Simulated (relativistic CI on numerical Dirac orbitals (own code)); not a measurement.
Method of calculation: Dirac-Coulomb-Breit CI, KLI orbitals optimised for each configuration, model QED, unscaled Slater integrals (own radial code, finite nucleus).

CI space (outside the closed core [Ne]): 3s2, 3s 3p, 3p2, 3s 3d, 3d2, 3p 3d, 3p 4s, 3s 4s, 3d 4s, 3s 4p, 3s 4d, 3s 4f, 3s 5s, 3s 5p, 4s2, 3s 5d, 3s 5f, 3s 5g, 3s 6s, 3s 6p, 3s 6d. Levels of other configurations are missing.

At this charge energies of transitions that change n are usually good to better than 1 %, and those within a shell (Δn = 0) to a few per cent.

Outline of the computed level scheme of Lv CV. Lowest level of each configuration: 3s2 1S_0 at 0.0 eV; 3s 3p 3P°_0 at 265.7 eV; 3p2 3P_0 at 639.5 eV; 3s 3d 3D_1 at 4397.8 eV; 3p 3d 3F°_2 at 4678.6 eV; 3d2 3F_2 at 8823.1 eV; 3s 4s 3S_1 at 10478.4 eV; 3s 4p 3P°_0 at 10617.1 eV; 3p 4s 3P°_0 at 10794.6 eV.

Some strong electric-dipole decays among the lowest 43 levels: 3s 4s 1S_0 → 3s 3p 1P°_1 (6.1e+14 s⁻¹); 3p 4s 3P°_0 → 3p2 3P_1 (5.9e+14 s⁻¹); 3s 4s 3S_1 → 3s 3p 3P°_2 (5.1e+14 s⁻¹); 3s 4p 3P°_1 → 3s2 1S_0 (4.6e+14 s⁻¹); 3p2 1S_0 → 3s 3p 1P°_1 (4.5e+14 s⁻¹); 3p 3d 3F°_3 → 3s 3d 3D_2 (3.8e+14 s⁻¹); 3s 3d 3D_2 → 3s 3p 3P°_1 (3.8e+14 s⁻¹); 3d2 3P_0 → 3p 3d 3D°_1 (3.7e+14 s⁻¹).

LS names give the leading component of a level, which can be under half, so a name can repeat, a term be missing and a line seem to break the LS rules.

Time and hardware: the run behind this took 2.1 s (wall time) on one thread (processor not recorded).
